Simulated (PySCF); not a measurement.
Metal series [M(H2O)6]3+, each in one or more spin states. All species are isolated molecules in the gas phase. One relaxed conformer stands for each flexible species; it need not be the lowest. Multiplicities are imposed; where one is given, others were not computed.

The HOMO from two functionals at the same geometries (r2SCAN-D4/def2-SVP), both in PySCF: PBE-D3(BJ)/def2-TZVP and B3LYP-D3(BJ)/def2-TZVP. B3LYP has the VWN-RPA correlation part, as in Gaussian. 

| species | PBE-D3(BJ)/def2-TZVP (eV) |
|---|---|
| M = Sc, multiplicity 1 ([Sc(H2O)6]3+) | -21.67 |
| M = Rh, multiplicity 1 ([Rh(H2O)6]3+) | -20.32 |
| M = Ir, multiplicity 1 ([Ir(H2O)6]3+) | -19.62 |

What does B3LYP-D3(BJ)/def2-TZVP give for each?


- M = Sc, multiplicity 1 ([Sc(H2O)6]3+): -23.24
- M = Rh, multiplicity 1 ([Rh(H2O)6]3+): -22.16
- M = Ir, multiplicity 1 ([Ir(H2O)6]3+): -21.18
Over these rows, drawn at random from the members with no instability flagged (it was tested for open shells, ions and some series alone), PBE minus B3LYP-D3(BJ): mean +1.66 eV, from +1.56 eV to +1.83 eV.
